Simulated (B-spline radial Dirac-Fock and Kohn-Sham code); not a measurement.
## Md: non-radiative channels of the N3 vacancy

System: the Md atom in the configuration [Rn] 5f13 7s2.

The run's input, task.json:

```json
{"items": [{
  "Z": 101,
  "q": 0,
  "cfg": [[1, 0, 2], [2, 0, 2], [2, 1, 6], [3, 0, 2], [3, 1, 6], [3, 2, 10], [4, 0, 2], [4, 1, 6], [4, 2, 10], [4, 3, 14], [5, 0, 2], [5, 1, 6], [5, 2, 10], [5, 3, 13], [6, 0, 2], [6, 1, 6], [7, 0, 2]],
  "A": 258,
  "rrms": 5.8921,
  "do": ["binding", "quiet", "decay"],
  "holes": ["K", "L1", "L2", "L3", "M1", "M2", "M3", "M4", "M5", "N1", "N2", "N3", "N4", "N5", "N6", "N7"]
}]}
```

Run with: `python xray_run.py task.json out`

Model: independent-particle rates on relativistic LDA orbitals of the hole state (multipoles up to L = 3, Coulomb Auger matrix elements, transition energies from Dirac-Fock). Program: a B-spline atomic structure program. Kinetic energies are configuration averages from the vacuum level; the two-hole energies are estimated from single-hole states.

```
transition  kinetic energy (eV)  width (meV)  share (%)
   N3-N4O3                 6.93          546        5.4
   N3-N5O3                77.40         1420       14.1
   N3-N4O4                135.7          211        2.1
   N3-N4O5                150.7          306        3.0
   N3-N5O4                205.2         1310       13.1
   N3-N5O5                221.4         1550       15.4
   N3-N5P1                305.4          244        2.4
   N3-N7O1                    –          284        2.8
   N3-N5P2                334.1          221        2.2
   N3-N5P3                351.5          175        1.7
   N3-N5O6                364.0          194        1.9
   N3-N5O7                366.5          235        2.3
   N3-N7O2                    –          200        2.0
   N3-N6O3                    –          550        5.5
   N3-N7O3                    –          666        6.6
   N3-O3O5                976.3          128        1.3
```

A dash stands for an energy that rests on an unreliable hole state.

Coster-Kronig rates are the weakest part of this model and often come out 1.5 to 2.5 times too large. Channels within a few eV of threshold rest on estimated energies and may be closed in reality. The listed channels hold 82 % of the non-radiative rate. Summed by principal shells, of 10.0 eV in all: NNO 81.6 %, NNP 9.6 %, NOO 6.8 %, NOP 0.9 %, NNN 0.6 %, NNQ 0.4 %.

Values without a named source are computed, but for edge energies of neutral atoms, which are taken from tables.
